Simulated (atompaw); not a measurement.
# Scattering properties, PAW (atompaw) potential for curium

| Property | Result |
| --- | --- |
| Element | Cm |
| Generator | atompaw 4.2.0.5 |
| Type | PAW |
| Functional | PBE |
| Relativity | scalar-relativistic |
| Frozen core | [Xe] 4f14 5d10 |
| Valence charge | 18 |
| Reference configuration | 5f7 6s2 6p6 6d1 7s2 7p0 |
| Partial waves | 6s (bound): rc 2.20 bohr; 7s (bound): rc 3.00 bohr; 6p (bound): rc 2.60 bohr; 7p (bound, empty): rc 3.00 bohr; 6d (bound): rc 2.45 bohr; 6d channel at 0.8 Ry: rc 3.00 bohr; 5f (bound): rc 1.30 bohr; 5f channel at 0.8 Ry: rc 1.30 bohr |
| Local potential | bessel scheme, radius 2.35 bohr |
| Core correction | smooth core density matched at 2.05 bohr |
| Augmentation charge | besselshape compensation charge, radius 2.50 bohr; PAW radius 3.00 bohr; waves and projectors: custom rrkj gramschmidtortho |

The phase is arctan(r·u′/u) with u = r·R(r), unwrapped; energies in Ry, scanned from -6 to 5 Ry. A pole is an energy at which the radial function vanishes at the test radius. The pseudo phase is shifted by a multiple of π to meet the all-electron one at the reference energy, and phase errors are pseudo minus all-electron; the curves can meet again beyond the range given. Levels narrower than the energy grid can be missing from the lists of poles.

| channel | radius (bohr) | reference energy (Ry) | poles, all-electron | poles, pseudo | unbroken range about the reference energy with phases within 0.05 rad | phase error 1 Ry above the reference energy (rad) |
| --- | --- | --- | --- | --- | --- | --- |
| s | 3.02 | -0.33 | -4.09, 2.01 | -4.09, 1.73 | below 2.3 | -0.015 |
| p | 3.02 | -0.08 | -1.75, 3.82 | -1.75, 2.68 | below 0.7 | -0.121 |
| d | 3.02 | -0.15 | 0.74 | 0.74 | the whole range | +0.000 |
| f | 3.02 | -0.50 | -0.44, 3.70 | -0.44, 3.73 | the whole range | +0.000 |

Phases in the s channel:

```csv
E (Ry),all-electron,pseudo
-6.00,1.421,1.420
-5.52,1.412,1.411
-5.04,1.400,1.398
-4.56,1.377,1.376
-4.08,-1.606,-1.607
-3.60,-1.750,-1.752
-3.12,-1.778,-1.780
-2.64,-1.806,-1.809
-2.16,-1.845,-1.847
-1.68,-1.903,-1.906
-1.20,-2.007,-2.010
-0.72,-2.251,-2.253
-0.24,-3.054,-3.054
0.24,-4.123,-4.134
0.72,-4.467,-4.482
1.20,-4.601,-4.622
1.68,-4.676,-4.705
2.16,-4.728,-4.772
2.64,-4.770,-4.844
3.12,-4.812,-4.956
3.60,-4.860,-5.264
4.08,-4.927,-6.767
4.56,-5.041,-7.520
```

The atompaw run behind this needed 15 s on one thread (processor not recorded).
